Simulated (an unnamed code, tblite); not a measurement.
Forces on GaMe3 (C₃H₉Ga) at its r2SCAN-D4/def2-SVP geometry. Charge 0, multiplicity 1.

The xTB rows come from tblite.

GFN1-xTB (tblite), largest force 0.78 eV/Å:

```xyz
13
positions Å, forces eV/Å
Ga    0.002    0.009    0.001    0.004    0.015    0.001
C     1.775   -0.381   -0.770    0.724   -0.177   -0.241
H     1.813   -0.268   -1.864    0.184   -0.066    0.204
H     2.074   -1.414   -0.521    0.071    0.174   -0.163
H     2.540    0.278   -0.326   -0.017   -0.145   -0.211
C    -0.261   -0.060    1.954   -0.174   -0.024    0.761
H    -0.997   -0.844    2.207    0.173    0.132    0.120
H    -0.687    0.891    2.319    0.124   -0.199    0.105
H     0.663   -0.264    2.516   -0.269    0.053    0.068
C    -1.511    0.450   -1.184   -0.560    0.158   -0.525
H    -2.441    0.680   -0.641    0.077   -0.007   -0.272
H    -1.712   -0.392   -1.869   -0.122    0.204    0.078
H    -1.259    1.314   -1.822   -0.215   -0.118    0.074
```

GFN2-xTB (tblite), largest force 0.92 eV/Å:

```
Ga 0.006 0.026 0.001
C 0.860 -0.220 -0.255
H 0.072 -0.041 0.220
H 0.014 0.218 -0.131
H -0.093 -0.154 -0.176
C -0.236 -0.029 0.891
H 0.188 0.166 0.051
H 0.124 -0.218 0.023
H -0.225 0.048 -0.039
C -0.640 0.178 -0.642
H 0.144 -0.030 -0.181
H -0.057 0.217 0.123
H -0.157 -0.161 0.116
```

r2SCAN-D4/def2-TZVP (unnamed code), largest force 0.32 eV/Å:

```
Ga 0.001 0.006 -0.003
C 0.296 -0.071 -0.106
H -0.016 -0.030 0.306
H -0.073 0.270 -0.070
H -0.199 -0.174 -0.123
C -0.062 -0.011 0.314
H 0.195 0.205 -0.061
H 0.117 -0.252 -0.093
H -0.255 0.057 -0.159
C -0.237 0.067 -0.208
H 0.259 -0.064 -0.148
H 0.047 0.223 0.180
H -0.072 -0.227 0.170
```

Wall times with 13 atoms in the input: r2SCAN-D4/def2-TZVP single point in the unnamed code, 3.9 s on 4 threads, on Arm Neoverse V2. The hosts were shared, and the unnamed code was a development build.
